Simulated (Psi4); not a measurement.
C$_{7}$H$_{7}$O (SMILES Cc1c[c]c(O)cc1), doublet, at a GFN2-xTB geometry.

Input for Psi4:
```
memory 2 GB

molecule {
0 2
  C    -2.81768532   -0.32396682   -0.28307830
  C    -1.33807357   -0.15438107   -0.11596451
  C    -0.45240414   -0.50055926   -1.12825950
  C     0.91087715   -0.33804004   -0.99052910
  C     1.44538695    0.18809075    0.19017884
  O     2.79470630    0.33489593    0.29488929
  C     0.54307014    0.51966633    1.16818007
  C    -0.80371845    0.37218053    1.06496024
  H    -3.04678168   -1.32160158   -0.65455207
  H    -3.20055120    0.39872599   -1.00414380
  H    -3.33746755   -0.17506653    0.65995238
  H    -0.84191564   -0.90944101   -2.04981453
  H     1.59798091   -0.60875677   -1.77773074
  H     3.00717248    0.70565301    1.15923371
  H    -1.46080448    0.65337680    1.87501403
}

set basis sto-3g
set reference uks

energy('m06-2x')
print_variables()
```

### Question
Give the total energy at the level M06-2X/STO-3G run with Psi4.

### Answer
-341.7279 Eh

### Question
Estimate the nuclear repulsion energy that M06-2X/STO-3G returns for this input.

### Answer
332.5870 Eh

### Question
Predict the number of basis functions from M06-2X/STO-3G.

### Answer
47

### Question
Predict the dipole moment from M06-2X/STO-3G.

### Answer
1.03 D

### Question
Estimate the <S^2> that M06-2X/STO-3G returns for this input.

### Answer
0.764

These values belong to the state on which the SCF converged, which isn't shown to be the lowest.
